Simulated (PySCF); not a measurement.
Run record: geometry optimisation, `CCCCI`.

Computed with PBE0-D3(BJ)/def2-SVP geometry optimisation, gas phase, def2 core potentials past Kr (PySCF 2.14.0). Start geometry: GFN2-xTB. A driver script takes a list of jobs; this job's settings line and coordinates (Å) are shown.

Input:
```
{"job": {"xc": "PBE0", "basis": "def2-SVP", "d3": "d3bj", "grid": 1, "maxiter": 30, "kind": "geom"}, "charge": 0, "multiplicity": 1}
C     -1.975646    -0.133963    -0.219167
C     -0.511779    -0.475540    -0.468659
C      0.414554     0.392682     0.383472
C      1.865811     0.044182     0.127187
I      3.206491     1.253801     1.318727
H     -2.172360     0.907023    -0.465836
H     -2.622233    -0.759155    -0.829808
H     -2.232077    -0.292746     0.825910
H     -0.277814    -0.326986    -1.525585
H     -0.337886    -1.528824    -0.235274
H      0.239894     1.445551     0.149402
H      0.178780     0.242719     1.439731
H      2.080966    -0.989514     0.387241
H      2.142621     0.220299    -0.909508
```

What does the run print?

```
step   0  E = -455.26225706  max force = 0.011366
step   1  E = -455.26337933  max force = 0.001708
step   2  E = -455.26339743  max force = 0.000341
step   3  E = -455.26339814  max force = 0.000058
optimisation converged
```

Energies in Eh; «max force» is the largest Cartesian gradient component in Eh/bohr.

Give the first gradient maximum in eV/Å.

With 1 Eh/bohr = 51.422 eV/Å, 0.584 eV/Å.

How much energy does the optimisation release, in kJ/mol?

E(step 0) − E(last step) = 0.001141 Eh, which is 3.0 kJ/mol.

Summary of the converged run: final energy -455.26340 Eh after 3 steps; dipole 2.12 D.

Give the final coordinates.

0.023 Å rms from the input after alignment:
```
atom  x, y, z in Å
C1    -1.9888   -0.1690   -0.2697
C2    -0.5253   -0.5031   -0.5118
C3     0.4241    0.3528    0.3232
C4     1.8711    0.0001    0.0612
I5     3.2506    1.1914    1.2230
H6    -2.2049    0.8827   -0.5163
H7    -2.6519   -0.7978   -0.8825
H8    -2.2646   -0.3230    0.7856
H9    -0.2864   -0.3742   -1.5821
H10   -0.3454   -1.5697   -0.2898
H11    0.2552    1.4198    0.1010
H12    0.1974    0.2222    1.3947
H13    2.1020   -1.0404    0.3257
H14    2.1596    0.1710   -0.9845
```

The run took 36 s of wall time on an Arm Neoverse V2 with one thread, shared host with 96 logical CPUs at a one-minute load of 73, and the process peaked at 0.54 GiB of memory.
Labels such as C1 count atoms from 1, the log's own numbers from 0.
